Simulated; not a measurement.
Program: an electronic-structure code. Geometries: PBE0-D4/def2-TZVP. ΔE: electronic, gas phase. CCSD(T)/CBS adds triple-zeta CCSD(T) − MP2 to the extrapolated MP2 energy (def2 sets, frozen cores). This one scheme is used for every species. DFT in def2-TZVPP. One conformer a species, not always the lowest.

`C[SiH](S)S` + `O=CO` → `S[SiH2]S` + `COC=O`  (formal exchange of groups at the Si–C bond)

```
             level  ΔE (kJ/mol)
            B97M-V         96.1
           ωB97M-V         96.9
            B2PLYP         91.2
           r2SCANh         96.4
             BHLYP         86.9
  CCSD(T)/def2-SVP         82.4
SCS-MP2/def2-TZVPP         92.6
     HF/def2-QZVPP         79.6
```

(1) What does CCSD(T)/CBS give? (An estimate is asked.)

Largest T1 diagnostic among the species: 0.016.

Results:

(1) The program gave: +95.9 kJ/mol. The listed levels differ from it by 0.2, 1.0, -4.7, 0.5, -9.0, -13.5, -3.3, -16.3 kJ/mol.

At CCSD(T), def2-SVP lies −13.5 kJ/mol from the extrapolated value and def2-TZVPP −2.5 kJ/mol. In def2-TZVPP, CCSD(T) changes the Hartree–Fock value by +13.1 kJ/mol (the triples alone add +1.0 kJ/mol) and MP2 changes it by +20.9 kJ/mol. The D4 term adds +5.0 kJ/mol with B3LYP and +2.9 kJ/mol with PBE0; it sums over pairs of atoms, weighted by their polarisabilities, and B3LYP, whose exchange is more repulsive, gets the larger term.

B3LYP here is the variant with VWN-RPA as its local correlation; programs differ in this.

CCSD(T)/CBS has its own doubt, a few kJ/mol and more with outer-core shells, so smaller differences from it don't rank the levels.

Wall times of runs on species here (5 to 10 atoms): PBE0-D4/def2-TZVPP single point (4 runs), 1.6 to 7 s each; wB97M-V/def2-TZVPP single point (4 runs), 4.5 to 23 s each; PBE0-D4/def2-TZVP relaxation (4 runs), 11 to 40 s each; CCSD(T)/def2-QZVPP single point, 8 min. They ran on 2 threads of AMD EPYC or Arm Neoverse V1 (where recorded). Some hosts were shared, so the times are rough. The program was a development build.
